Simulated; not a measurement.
Values are calculated unless marked as measured or tabulated.
The fluorine ion F3+, configuration [He] 2s1.5 2p2 3p0.5 (fractional occupations, a model configuration).

Code: a radial shooting solver on a logarithmic mesh with Libxc functionals. Model: Dirac Kohn-Sham, BLYP, spin-unpolarised, spherical densities, finite nucleus; open shells fill j = l - 1/2 first; Fermi nuclear charge, rms radius 2.8976 fm.

Energy parts (eV):
part                     energy
total                 -2563.226
kinetic                2564.397
electron-nucleus      -5709.022
Hartree                 804.231
exchange-correlation   -222.832

Orbitals (lengths in bohr, moments of r in powers of bohr; r(90%) holds 90 % of the orbital's charge):
| orbital | occ. | eigenvalue (eV) | r(90%) | <r> | small-component weight |
|---|---|---|---|---|---|
| 1s1/2 | 2 | -751.8172 | 0.315 | 0.1759 | 9.92e-04 |
| 2s1/2 | 1.5 | -97.1786 | 1.34 | 0.8632 | 1.51e-04 |
| 2p1/2 | 2 | -79.3067 | 1.33 | 0.8058 | 1.38e-04 |
| 2p3/2 | 0 | -79.1992 | 1.33 | 0.8069 | 1.38e-04 |
| 3s1/2 | 0 | -29.1907 | 3.56 | 2.430 | 3.93e-05 |
| 3p1/2 | 0.5 | -24.8765 | 3.80 | 2.552 | 3.51e-05 |
| 3p3/2 | 0 | -24.8584 | 3.80 | 2.554 | 3.50e-05 |
| 3d3/2 | 0 | -19.8932 | 3.91 | 2.535 | 2.68e-05 |
| 3d5/2 | 0 | -19.8912 | 3.91 | 2.535 | 2.68e-05 |

The highest occupied level is 3p1/2 at -24.876 eV. The configuration is held as typed, so some empty levels lie below it. The electron density at the nucleus is 467.3 e/bohr^3.

Time and hardware: the calculation behind this needed 0.05 s on one thread (processor not recorded).
